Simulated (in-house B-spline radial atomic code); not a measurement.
Whole-atom quantities along the 8-electron series, configuration [He] 2s2 2p4. Breit and QED terms are first order and not part of the total energy; the density at the nucleus is averaged over the nuclear charge. Computed with a B-spline radial code for spherical atoms: Dirac-Hartree-Fock, average of the configuration, finite nuclei.

| ion | Z | E/Z² (Eh) | Σ<r²> (bohr²) | n(0)/Z³ (bohr⁻³) | Lamb diamagnetic shielding (ppm) | repulsion over attraction | Breit energy (eV) | self-energy (eV) | vacuum polarisation (eV) | Dirac less non-relativistic energy (Eh) |
| --- | --- | --- | --- | --- | --- | --- | --- | --- | --- | --- |
| Fr79+ | 87 | -1.879 | 0.024054 | 5.2981 | 6677.69 | 0.016871 | 493.59 | 679.19 | -151.95 | -1462.5 |
| Ra80+ | 88 | -1.8856 | 0.023352 | 5.5352 | 6802.95 | 0.016635 | 513.1 | 711.57 | -161.69 | -1541.48 |
| Ac81+ | 89 | -1.8923 | 0.022674 | 5.8269 | 6931.24 | 0.016403 | 533.26 | 745.35 | -172.15 | -1624.31 |
| Th82+ | 90 | -1.8991 | 0.02202 | 6.0437 | 7061.5 | 0.016177 | 553.98 | 780.59 | -183.02 | -1710.37 |
| Pa83+ | 91 | ? | ? | ? | ? | ? | ? | ? | ? | ? |
| U84+ | 92 | ? | ? | ? | ? | ? | ? | ? | ? | ? |
| Np85+ | 93 | -1.9205 | 0.020186 | 7.0149 | 7472.36 | 0.015514 | 620.31 | 895.97 | -220.6 | -1994.19 |

Question: Fill in the row of Pa83+.

Answer: E/Z² (Eh): -1.9061; Σ<r²> (bohr²): 0.021388; n(0)/Z³ (bohr⁻³): 6.3911; Lamb diamagnetic shielding (ppm): 7195.73; repulsion over attraction: 0.015952; Breit energy (eV): 575.44; self-energy (eV): 817.38; vacuum polarisation (eV): -194.9; Dirac less non-relativistic energy (Eh): -1801.07.

Question: Fill in the row of U84+.

Answer: E/Z² (Eh): -1.9131; Σ<r²> (bohr²): 0.020778; n(0)/Z³ (bohr⁻³): 6.6058; Lamb diamagnetic shielding (ppm): 7331.58; repulsion over attraction: 0.015733; Breit energy (eV): 597.47; self-energy (eV): 855.81; vacuum polarisation (eV): -207.1; Dirac less non-relativistic energy (Eh): -1894.92.

Question: With what power of Z does the column «Dirac less non-relativistic energy (Eh)» change over this range?

Answer: A fit of the logarithm of its size against log Z from Z = 87 to 93 has slope 4.65. An unscreened hydrogenic electron would give 4 at low Z; screening and relativity both raise the apparent power.

Run times: 14 timed runs behind this took 0.03 to 0.68 s of wall time each (median 0.13 s), on one thread (processor not recorded).
